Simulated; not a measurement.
Born–Oppenheimer molecular dynamics of C2H5BN2S (11 atoms, charge 0, multiplicity 1). It goes on from the last frame of an earlier run, with new velocities.

The calculation used RKS PBE0/6-31G.

| Item | Value |
| --- | --- |
| ensemble | NVE (velocity Verlet) |
| time step | 0.5 fs |
| steps asked | 250 |
| starting velocities drawn for | 500 K |
| masses | H 10 u |
| seed | 10212 |

First frame:

```xyz
11
Properties=species:S:1:pos:R:3
N -0.372 -1.764 0.736
B 0.122 -0.518 0.398
N 1.233 0.396 0.867
C 0.784 1.268 -0.186
C -0.182 0.519 -0.758
S -1.023 0.809 -2.315
H -1.037 -2.215 0.122
H -0.009 -2.347 1.468
H 1.605 0.713 1.758
H 1.221 2.275 -0.418
H -2.200 1.260 -1.724
```

Q: How far do the bonds stretch over the last three quarters of this one trajectory? (Pairs bonded in most of those frames.)

A: 
```tsv
bond	mean (Å)	spread (Å)	shortest	longest
N1–B2	1.393	0.015	1.37	1.42
N1–H7	1.009	0.016	0.98	1.03
N1–H8	1.010	0.009	0.99	1.03
B2–N3	1.486	0.022	1.45	1.53
B2–C5	1.593	0.038	1.54	1.66
N3–C4	1.460	0.035	1.39	1.52
N3–H9	1.010	0.021	0.97	1.05
C4–C5	1.360	0.026	1.32	1.42
C4–H10	1.090	0.040	1.01	1.16
C5–S6	1.806	0.048	1.72	1.89
S6–H11	1.380	0.039	1.32	1.44
```

Mean temperature of the second half: 275 K. The conserved energy stayed within 0.067 meV per atom of its start (net change 0.011 meV per atom), so the integration is sound. The temperature averaged 0.55 of the 500 K drawn at the start: a run that starts near a minimum puts about half its kinetic energy into the potential. A run of 0.12 ps of so small a system gives no equilibrium averages. Limits of this set-up: no polarisation functions.

Run time: 11 min on 1 thread of Arm Neoverse V2 (shared host), peak memory 0.14 GiB.
